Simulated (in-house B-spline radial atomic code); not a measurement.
Ionisation energies with and without relativity, with size and susceptibility from the Dirac run. Dirac energy differences include first-order Breit, QED and recoil terms. NIST's values go from ground level to ground level; the uncertainty of those that are theory runs from under 0.1 % in few-electron ions to several per cent in heavy many-electron ones. Computed with a radial B-spline atomic code at the basis-set limit: non-relativistic Hartree-Fock and Dirac-Hartree-Fock, averages of the configuration (point nuclei without relativity, finite nuclei with it).

```
 ion      configuration  configuration after  ionisation non-relativistic (eV)  ionisation Dirac Breit and QED (eV)  tabulated value (eV)    tabulated kind  radius at density 0.001 (bohr)  diamagnetic susceptibility (10⁻⁶ cm³/mol)
 V3+           [Ar] 3d2             [Ar] 3d1                             44.75                                44.53                46.709          measured                           2.763                                     -10.39
Ru3+           [Kr] 4d5             [Kr] 4d4                             43.54                                42.98                    45  tabulated theory                             3.2                                    -20.801
Ba3+  [Kr] 4d10 5s2 5p5    [Kr] 4d10 5s2 5p4                             46.69                                47.04                    47    semi-empirical                           3.572                                    -30.548
Tb3+           [Xe] 4f8             [Xe] 4f7                             45.13                                40.17                 39.33    semi-empirical                           3.208                                    -27.368
Tm3+          [Xe] 4f12            [Xe] 4f11                             47.34                                41.53                 42.41    semi-empirical                            3.09                                    -25.749
Ta3+      [Xe] 4f14 5d2        [Xe] 4f14 5d1                             35.07                                33.99                    35  tabulated theory                           3.386                                    -27.567
Au3+      [Xe] 4f14 5d8        [Xe] 4f14 5d7                             47.55                                46.11                    45  tabulated theory                            3.26                                    -29.548
Cf3+           [Rn] 5f9             [Rn] 5f8                             46.51                                37.42                  37.7    semi-empirical                           3.367                                    -38.792
Es3+          [Rn] 5f10             [Rn] 5f9                             48.06                                38.55                  38.8    semi-empirical                           3.332                                    -38.337
```

Timing: 36 timed runs behind this took 0.04 to 1.9 s of wall time each (median 0.62 s), on one thread (processor not recorded).
